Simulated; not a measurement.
Reactions of `CNCS[SiH3]`.

Calculated with an electronic-structure code (gas phase, PBE0-D4/def2-TZVP geometries, no zero-point term in ΔE). CCSD(T)/CBS is the MP2 limit (def2-TZVPP, def2-QZVPP) plus CCSD(T) − MP2 in def2-TZVPP, frozen cores. This one scheme is used for every species. DFT in def2-TZVPP. B3LYP here is the variant with VWN-RPA as its local correlation; programs differ in this. Triplets are unrestricted, without spin–orbit coupling. For Ga, Ge outer-core shells are correlated without core-valence functions, which leaves a few kJ/mol of doubt a bond. Scalar relativity is left out up to krypton. Each species was taken in one conformer, which may not be the lowest. Close contacts that the SMILES don't draw, and that count in the energies: S···Al 2.50 Å in `[AlH2][O]CS[SiH3]`.

```csv
reaction,B3LYP-D4 (kJ/mol),PBE-D4 (kJ/mol),PBE0-D4 (kJ/mol),CCSD/CBS(def2) (kJ/mol),CCSD(T)/CBS(def2) (kJ/mol)
`CNCS[SiH3]` + `SS` → `CNCSS` + `[SiH3]S`,-24,-25,-24,-23,-24
`CNCS[SiH3]` + `C=NC(=N)O` → `C=N/C(O)=N\C` + `NCS[SiH3]`,15,15,14,14,14
`CNCS[SiH3]` → `[CH2]` (triplet) + `NCS[SiH3]`,418,432,421,408,420
`CNCS[SiH3]` + `[OH][Al]([F])[SH]` → `[F][Al]([SH])[O][SiH3]` + `CNCS`,-42,-20,-30,-49,-43
`CNCS[SiH3]` + `[OH][AlH2]` → `[AlH2][O]CS[SiH3]` + CH₃NH₂,14,7,6,17,15
`CNCS[SiH3]` + `C[NH][AlH][F]` → `C[N]([SiH3])[AlH][F]` + `CNCS`,21,31,27,15,17
`CNCS[SiH3]` + `N=C(O)F` → `N=C(F)O[SiH3]` + `CNCS`,4,22,17,-2,2
`CNCS[SiH3]` + `NC=O` → `O=CN[SiH3]` + `CNCS`,21,32,28,11,14
`CNCS[SiH3]` + `[CH3][Ga]([CH3])[OH]` → `[CH3][Ga]([CH3])[O][SiH3]` + `CNCS`,-38,-18,-27,-43,-38
`CNCS[SiH3]` + `O[SiH2][S][GeH3]` → `CO[SiH2][S][GeH3]` + `NCS[SiH3]`,38,45,42,39,41
```

Largest T1 diagnostic: 0.016, for `NC=O`.

Wall-clock times of runs on species here (3 to 14 atoms): PBE-D4/def2-TZVPP single point (24 runs), 0.35 to 6 s each on 2 to 4 threads, plus one NVIDIA H100 GPU for 2 of the runs; PBE0-D4/def2-TZVP vibrational analysis (18 runs), 1.9 s to 3.4 min each on 2 to 4 threads, plus one NVIDIA H100 GPU for one of the runs. They ran on various AMD EPYC, Arm Neoverse and Intel Xeon processors (where recorded). Some hosts and some GPUs were shared, so the times are rough. The program was a development build.
